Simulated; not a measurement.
Species: Zn2+. Configuration: [Ar] 3d10. Calculated with a radial shooting solver on a logarithmic mesh with Libxc functionals: Dirac Kohn-Sham, PBE, spin-unpolarised, spherical densities, finite nucleus; Fermi nuclear charge, rms radius 3.9283 fm.

Unscreened Slater integrals over Kohn-Sham orbitals (cm^-1). Large and small components are both included.

| integral | value |
|---|---|
| F0(3d5/2,3d5/2) | 232670 |
| F2(3d5/2,3d5/2) | 105690 |
| F4(3d5/2,3d5/2) | 65380 |
| F0(3d5/2,3d3/2) | 233520 |
| F2(3d5/2,3d3/2) | 106090 |
| G2(3d5/2,3d3/2) | 105970 |
| G4(3d5/2,3d3/2) | 65561 |
| F0(3d5/2,3p3/2) | 252100 |
| F2(3d5/2,3p3/2) | 117540 |
| G1(3d5/2,3p3/2) | 145120 |
| G3(3d5/2,3p3/2) | 87714 |
| F0(3d5/2,3p1/2) | 253850 |
| G3(3d5/2,3p1/2) | 88257 |
| F0(3d3/2,3d3/2) | 234380 |
| F2(3d3/2,3d3/2) | 106500 |
| F0(3d3/2,3p3/2) | 253090 |
| F2(3d3/2,3p3/2) | 118040 |
| G1(3d3/2,3p3/2) | 145640 |
| G3(3d3/2,3p3/2) | 88047 |
| F0(3d3/2,3p1/2) | 254850 |
| G1(3d3/2,3p1/2) | 146850 |
| F0(3p3/2,3p3/2) | 276760 |
| F2(3p3/2,3p3/2) | 137870 |
| F0(3p3/2,3p1/2) | 278850 |
| G2(3p3/2,3p1/2) | 138740 |
| F0(3p1/2,3p1/2) | 280990 |

Run time: the run behind this needed 0.1 s of wall time on one thread of Intel Xeon Platinum 8488C. The host was shared, so the time is rough.
